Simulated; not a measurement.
Species: (OHGeO1.5)8 cube (charge 0, multiplicity 1).

All values below come from an electronic-structure code with PBE-D3(BJ)/def2-SVP. No frequencies were computed at this level.

Input:
```yaml
crystal:
  periodic: [false, false, false]
  atoms:
    - { symbol: Ge, position_ang: [2.287991, 0.069179, 1.652918] }
    - { symbol: Ge, position_ang: [-0.03366, 2.342277, 1.575369] }
    - { symbol: Ge, position_ang: [-2.303452, 0.014964, 1.630422] }
    - { symbol: Ge, position_ang: [0.000858, -2.276788, 1.669261] }
    - { symbol: Ge, position_ang: [2.327876, -0.046929, -1.59771] }
    - { symbol: Ge, position_ang: [0.034456, 2.253056, -1.700641] }
    - { symbol: Ge, position_ang: [-2.292179, -0.017856, -1.646871] }
    - { symbol: Ge, position_ang: [-0.01582, -2.336828, -1.58284] }
    - { symbol: O, position_ang: [1.406145, 1.484285, 1.984684] }
    - { symbol: O, position_ang: [1.400652, -1.351741, 2.031126] }
    - { symbol: O, position_ang: [2.845286, -0.005779, 0.021816] }
    - { symbol: O, position_ang: [-1.443031, 1.47288, 1.963823] }
    - { symbol: O, position_ang: [-0.000347, 2.808606, -0.076231] }
    - { symbol: O, position_ang: [-1.42444, -1.379885, 2.044982] }
    - { symbol: O, position_ang: [-2.809543, -0.000301, -0.010363] }
    - { symbol: O, position_ang: [0.010707, -2.844543, 0.065943] }
    - { symbol: O, position_ang: [1.442251, 1.364585, -2.045758] }
    - { symbol: O, position_ang: [1.414326, -1.458112, -1.945129] }
    - { symbol: O, position_ang: [-1.411775, 1.379873, -2.052106] }
    - { symbol: O, position_ang: [-1.421828, -1.469054, -1.983791] }
    - { symbol: O, position_ang: [3.635565, 0.151863, 2.668502] }
    - { symbol: H, position_ang: [4.362378, -0.450381, 2.49075] }
    - { symbol: O, position_ang: [-0.107849, 3.741693, 2.519381] }
    - { symbol: H, position_ang: [0.71174, 4.22172, 2.662573] }
    - { symbol: O, position_ang: [-3.673034, -0.028449, 2.618907] }
    - { symbol: H, position_ang: [-4.196463, 0.774106, 2.686217] }
    - { symbol: O, position_ang: [0.02316, -3.668002, 2.628059] }
    - { symbol: H, position_ang: [-0.27907, -3.583182, 3.535861] }
    - { symbol: O, position_ang: [3.748487, -0.097318, -2.511228] }
    - { symbol: H, position_ang: [3.689215, 0.164467, -3.433542] }
    - { symbol: O, position_ang: [0.105695, 3.592123, -2.72849] }
    - { symbol: H, position_ang: [-0.696261, 4.109159, -2.838646] }
    - { symbol: O, position_ang: [-3.661777, 0.024552, -2.635587] }
    - { symbol: H, position_ang: [-4.13531, -0.800387, -2.769102] }
    - { symbol: O, position_ang: [-0.065439, -3.715088, -2.558913] }
    - { symbol: H, position_ang: [0.524593, -4.438763, -2.333646] }
basis:
  gaussian: { orbitals: def2-svp }
hamiltonian:
  xc: pbe
  dispersion: d3bj
relax:
  max_steps: 150
  f_tol: 0.02
scf:
  lower_state_search: "off"
```

Output:

```
[...]
6132 factors; their error is unknown
mean field -493040.59105206 eV, -18118.9075262474 hartree, gradient 2.4e-6 eV, S^2 0.000000; 0 other end points of the search recorded, 0 dependent functions left out
reference -493040.59112600 eV, -18118.9075289647 hartree; 212, 212 occupied and 364, 364 virtual orbitals, 6132 factors
relax step   4: F+E_penalty+E_count = -493042.12282616 eV  Δ(F+E_penalty+E_count) = +1.973e-1 eV  max|allowed force component| = 1.329e0 eV/Å  Δτ_max = 0.0598 Å  (26 SCF iters, rejected (line search))
these checks for a lower state are left out or cut short: stability, starts, cluster_reference, orbital_swaps, neighbouring_geometries, increment
6132 factors; their error is unknown
mean field -493040.82077838 eV, -18118.9159685340 hartree, gradient 1.0e-6 eV, S^2 0.000000; 0 other end points of the search recorded, 0 dependent functions left out
reference -493040.82085176 eV, -18118.9159712306 hartree; 212, 212 occupied and 364, 364 virtual orbitals, 6132 factors
relax step   5: F+E_penalty+E_count = -493042.38072527 eV  Δ(F+E_penalty+E_count) = -6.061e-2 eV  max|allowed force component| = 4.148e-2 eV/Å  Δτ_max = 0.0298 Å  (21 SCF iters, accepted)
these checks for a lower state are left out or cut short: stability, starts, cluster_reference, orbital_swaps, neighbouring_geometries, increment
6132 factors; their error is unknown
mean field -493040.83175363 eV, -18118.9163718672 hartree, gradient 2.6e-6 eV, S^2 0.000000; 0 other end points of the search recorded, 0 dependent functions left out
reference -493040.83182707 eV, -18118.9163745658 hartree; 212, 212 occupied and 364, 364 virtual orbitals, 6132 factors
relax step   6: F+E_penalty+E_count = -493042.39423659 eV  Δ(F+E_penalty+E_count) = -1.351e-2 eV  max|allowed force component| = 4.891e-2 eV/Å  Δτ_max = 0.1000 Å  (19 SCF iters, accepted)
these checks for a lower state are left out or cut short: stability, starts, cluster_reference, orbital_swaps, neighbouring_geometries, increment
6132 factors; their error is unknown
mean field evaluation 64: about -493040.8326 eV, gradient 1.5e-1 eV
mean field -493040.83269365 eV, -18118.9164064121 hartree, gradient 2.3e-6 eV, S^2 0.000000; 0 other end points of the search recorded, 0 dependent functions left out
reference -493040.83276709 eV, -18118.9164091112 hartree; 212, 212 occupied and 364, 364 virtual orbitals, 6132 factors
relax step   7: F+E_penalty+E_count = -493042.39590235 eV  Δ(F+E_penalty+E_count) = -1.666e-3 eV  max|allowed force component| = 3.287e-2 eV/Å  Δτ_max = 0.0106 Å  (20 SCF iters, accepted)
these checks for a lower state are left out or cut short: stability, starts, cluster_reference, orbital_swaps, neighbouring_geometries, increment
6132 factors; their error is unknown
mean field -493040.84425986 eV, -18118.9168314624 hartree, gradient 1.8e-6 eV, S^2 0.000000; 0 other end points of the search recorded, 0 dependent functions left out
reference -493040.84433316 eV, -18118.9168341562 hartree; 212, 212 occupied and 364, 364 virtual orbitals, 6132 factors
relax step   8: F+E_penalty+E_count = -493042.41356032 eV  Δ(F+E_penalty+E_count) = -1.766e-2 eV  max|allowed force component| = 5.650e-2 eV/Å  Δτ_max = 0.1033 Å  (19 SCF iters, accepted)
these checks for a lower state are left out or cut short: stability, starts, cluster_reference, orbital_swaps, neighbouring_geometries, increment
6132 factors; their error is unknown
mean field -493040.85020109 eV, -18118.9170497987 hartree, gradient 2.7e-6 eV, S^2 0.000000; 0 other end points of the search recorded, 0 dependent functions left out
reference -493040.85027426 eV, -18118.9170524876 hartree; 212, 212 occupied and 364, 364 virtual orbitals, 6132 factors
relax step   9: F+E_penalty+E_count = -493042.42212450 eV  Δ(F+E_penalty+E_count) = -8.564e-3 eV  max|allowed force component| = 9.866e-2 eV/Å  Δτ_max = 0.0524 Å  (19 SCF iters, accepted)
these checks for a lower state are left out or cut short: stability, starts, cluster_reference, orbital_swaps, neighbouring_geometries, increment
6132 factors; their error is unknown
mean field -493040.84571380 eV, -18118.9168848938 hartree, gradient 2.9e-6 eV, S^2 0.000000; 0 other end points of the search recorded, 0 dependent functions left out
reference -493040.84578662 eV, -18118.9168875700 hartree; 212, 212 occupied and 364, 364 virtual orbitals, 6132 factors
relax step  10: F+E_penalty+E_count = -493042.42900203 eV  Δ(F+E_penalty+E_count) = -6.878e-3 eV  max|allowed force component| = 2.493e-1 eV/Å  Δτ_max = 0.1950 Å  (25 SCF iters, accepted)
these checks for a lower state are left out or cut short: stability, starts, cluster_reference, orbital_swaps, neighbouring_geometries, increment
6132 factors; their error is unknown
mean field evaluation 96: about -493040.9029 eV, gradient 1.4e-4 eV
mean field -493040.90288147 eV, -18118.9189857671 hartree, gradient 1.3e-6 eV, S^2 0.000000; 0 other end points of the search recorded, 0 dependent functions left out
reference -493040.90295388 eV, -18118.9189884279 hartree; 212, 212 occupied and 364, 364 virtual orbitals, 6132 factors
relax step  11: F+E_penalty+E_count = -493042.50434628 eV  Δ(F+E_penalty+E_count) = -7.534e-2 eV  max|allowed force component| = 1.970e-1 eV/Å  Δτ_max = 0.2000 Å  (25 SCF iters, accepted)
these checks for a lower state are left out or cut short: stability, starts, cluster_reference, orbital_swaps, neighbouring_geometries, increment
6132 factors; their error is unknown
mean field -493040.93840901 eV, -18118.9202913799 hartree, gradient 1.1e-6 eV, S^2 0.000000; 0 other end points of the search recorded, 0 dependent functions left out
reference -493040.93848084 eV, -18118.9202940198 hartree; 212, 212 occupied and 364, 364 virtual orbitals, 6132 factors
relax step  12: F+E_penalty+E_count = -493042.55856384 eV  Δ(F+E_penalty+E_count) = -5.422e-2 eV  max|allowed force component| = 3.955e-1 eV/Å  Δτ_max = 0.1950 Å  (26 SCF iters, accepted)
these checks for a lower state are left out or cut short: stability, starts, cluster_reference, orbital_swaps, neighbouring_geometries, increment
6132 factors; their error is unknown
mean field -493041.03365146 eV, -18118.9237914753 hartree, gradient 8.8e-7 eV, S^2 0.000000; 0 other end points of the search recorded, 0 dependent functions left out
reference -493041.03372289 eV, -18118.9237941006 hartree; 212, 212 occupied and 364, 364 virtual orbitals, 6132 factors
relax step  13: F+E_penalty+E_count = -493042.66939467 eV  Δ(F+E_penalty+E_count) = -1.108e-1 eV  max|allowed force component| = 1.694e-1 eV/Å  Δτ_max = 0.2000 Å  (25 SCF iters, accepted)
these checks for a lower state are left out or cut short: stability, starts, cluster_reference, orbital_swaps, neighbouring_geometries, increment
6132 factors; their error is unknown
mean field -493041.10508510 eV, -18118.9264166131 hartree, gradient 6.7e-7 eV, S^2 0.000000; 0 other end points of the search recorded, 0 dependent functions left out
reference -493041.10515679 eV, -18118.9264192480 hartree; 212, 212 occupied and 364, 364 virtual orbitals, 6132 factors
relax step  14: F+E_penalty+E_count = -493042.74673321 eV  Δ(F+E_penalty+E_count) = -7.734e-2 eV  max|allowed force component| = 1.068e-1 eV/Å  Δτ_max = 0.2000 Å  (26 SCF iters, accepted)
these checks for a lower state are left out or cut short: stability, starts, cluster_reference, orbital_swaps, neighbouring_geometries, increment
6132 factors; their error is unknown
mean field evaluation 128: about -493041.1437 eV, gradient 1.5e-4 eV
mean field -493041.14367679 eV, -18118.9278348318 hartree, gradient 1.2e-6 eV, S^2 0.000000; 0 other end points of the search recorded, 0 dependent functions left out
reference -493041.14374873 eV, -18118.9278374755 hartree; 212, 212 occupied and 364, 364 virtual orbitals, 6132 factors
relax step  15: F+E_penalty+E_count = -493042.79184399 eV  Δ(F+E_penalty+E_count) = -4.511e-2 eV  max|allowed force component| = 1.961e-1 eV/Å  Δτ_max = 0.1982 Å  (26 SCF iters, accepted)
these checks for a lower state are left out or cut short: stability, starts, cluster_reference, orbital_swaps, neighbouring_geometries, increment
6132 factors; their error is unknown
mean field -493041.16685308 eV, -18118.9286865446 hartree, gradient 2.3e-6 eV, S^2 0.000000; 0 other end points of the search recorded, 0 dependent functions left out
reference -493041.16692503 eV, -18118.9286891890 hartree; 212, 212 occupied and 364, 364 virtual orbitals, 6132 factors
relax step  16: F+E_penalty+E_count = -493042.82322710 eV  Δ(F+E_penalty+E_count) = -3.138e-2 eV  max|allowed force component| = 2.892e-2 eV/Å  Δτ_max = 0.1221 Å  (21 SCF iters, accepted)
these checks for a lower state are left out or cut short: stability, starts, cluster_reference, orbital_swaps, neighbouring_geometries, increment
6132 factors; their error is unknown
mean field -493041.16783789 eV, -18118.9287227357 hartree, gradient 2.6e-6 eV, S^2 0.000000; 0 other end points of the search recorded, 0 dependent functions left out
reference -493041.16790985 eV, -18118.9287253801 hartree; 212, 212 occupied and 364, 364 virtual orbitals, 6132 factors
relax step  17: F+E_penalty+E_count = -493042.82395513 eV  Δ(F+E_penalty+E_count) = -7.280e-4 eV  max|allowed force component| = 6.339e-3 eV/Å  Δτ_max = 0.0302 Å  (21 SCF iters, accepted)
these checks for a lower state are left out or cut short: stability, starts, cluster_reference, orbital_swaps, neighbouring_geometries, increment
6132 factors; their error is unknown
mean field -493041.16802010 eV, -18118.9287294319 hartree, gradient 2.5e-6 eV, S^2 0.000000; 0 other end points of the search recorded, 0 dependent functions left out
reference -493041.16809205 eV, -18118.9287320758 hartree; 212, 212 occupied and 364, 364 virtual orbitals, 6132 factors
relax step  18: F+E_penalty+E_count = -493042.82407960 eV  Δ(F+E_penalty+E_count) = -1.245e-4 eV  max|allowed force component| = 1.014e-2 eV/Å  Δτ_max = 0.0230 Å  (21 SCF iters, accepted)
Total energy: -493042.82415154 eV, -18118.9895911398 hartree
Atom 0 at     2.275631     0.044686     1.665477 Å, force    -0.000269     0.003129     0.000494 eV/Å
Atom 1 at    -0.041237     2.330817     1.574898 Å, force    -0.001565    -0.000013    -0.001037 eV/Å
Atom 2 at    -2.308994     0.017240     1.618133 Å, force    -0.003599     0.001997     0.001610 eV/Å
Atom 3 at    -0.016756    -2.289912     1.660029 Å, force    -0.003512     0.000638    -0.009999 eV/Å
Atom 4 at     2.340241    -0.031417    -1.587767 Å, force    -0.001443     0.002976     0.010140 eV/Å
Atom 5 at     0.031931     2.257751    -1.688336 Å, force    -0.001078     0.003766    -0.002688 eV/Å
Atom 6 at    -2.281049    -0.010576    -1.646575 Å, force    -0.000083     0.002405     0.001500 eV/Å
Atom 7 at     0.007946    -2.326082    -1.594217 Å, force    -0.003821     0.001024    -0.000582 eV/Å
Atom 8 at     1.090708     1.183380     2.322436 Å, force     0.005535    -0.003445     0.000936 eV/Å
Atom 9 at     1.623940    -1.607729     1.639685 Å, force     0.002282     0.003780    -0.000377 eV/Å
Atom 10 at     2.820732     0.492725     0.032854 Å, force    -0.004402    -0.004698    -0.004996 eV/Å
Atom 11 at    -1.686679     1.681503     1.524110 Å, force    -0.000876    -0.001060    -0.000156 eV/Å
Atom 12 at     0.541119     2.736897    -0.054432 Å, force    -0.000658     0.000498     0.000510 eV/Å
Atom 13 at    -1.139296    -1.091748     2.345842 Å, force     0.005448    -0.003470    -0.001432 eV/Å
Atom 14 at    -2.737846    -0.542319    -0.013371 Å, force    -0.000681     0.000540    -0.000467 eV/Å
Atom 15 at    -0.490478    -2.821088     0.039749 Å, force     0.004566     0.004980     0.004489 eV/Å
Atom 16 at     1.163800     1.067908    -2.345068 Å, force     0.002620    -0.004926     0.002386 eV/Å
Atom 17 at     1.658427    -1.671629    -1.536525 Å, force    -0.004087    -0.002099    -0.000180 eV/Å
Atom 18 at    -1.634324     1.636621    -1.627492 Å, force     0.001303     0.000377     0.000200 eV/Å
Atom 19 at    -1.110227    -1.163414    -2.322418 Å, force     0.004423    -0.006738    -0.000274 eV/Å
Atom 20 at     3.656623     0.141660     2.760199 Å, force    -0.000722    -0.000071    -0.001232 eV/Å
Atom 21 at     4.429995    -0.296775     2.356248 Å, force    -0.000484     0.000458     0.000543 eV/Å
Atom 22 at    -0.149158     3.783819     2.569961 Å, force     0.001245    -0.002305    -0.002649 eV/Å
Atom 23 at     0.744387     4.138574     2.741149 Å, force    -0.001139    -0.000450     0.000475 eV/Å
Atom 24 at    -3.723159    -0.007243     2.672233 Å, force    -0.000276     0.000706     0.000793 eV/Å
Atom 25 at    -4.204507     0.839487     2.599831 Å, force     0.000185    -0.000176    -0.000898 eV/Å
Atom 26 at    -0.054560    -3.749447     2.650530 Å, force    -0.004424     0.003747     0.008837 eV/Å
Atom 27 at    -0.143494    -3.508501     3.592950 Å, force     0.003231    -0.004069    -0.008837 eV/Å
Atom 28 at     3.829414    -0.022981    -2.533827 Å, force    -0.003019     0.004563    -0.009248 eV/Å
Atom 29 at     3.617577     0.042124    -3.485157 Å, force     0.003542    -0.002972     0.009602 eV/Å
Atom 30 at     0.088094     3.639283    -2.783721 Å, force    -0.000931     0.000167    -0.001186 eV/Å
Atom 31 at    -0.763740     4.116398    -2.758209 Å, force     0.000366    -0.000295     0.001191 eV/Å
Atom 32 at    -3.702375     0.064309    -2.689294 Å, force     0.002307    -0.000796     0.002747 eV/Å
Atom 33 at    -4.051578    -0.834561    -2.843045 Å, force     0.000157     0.000510    -0.000649 eV/Å
Atom 34 at    -0.054555    -3.740189    -2.648396 Å, force     0.000011     0.001677     0.000659 eV/Å
Atom 35 at     0.373549    -4.499566    -2.208461 Å, force    -0.000152    -0.000352    -0.000226 eV/Å
Dipole moment:    -0.002091     0.001569    -0.001634 e Å
Checks for a lower state left out: stability, starts, cluster_reference, orbital_swaps, neighbouring_geometries, increment
```

Cost: very roughly 30 core-minutes.
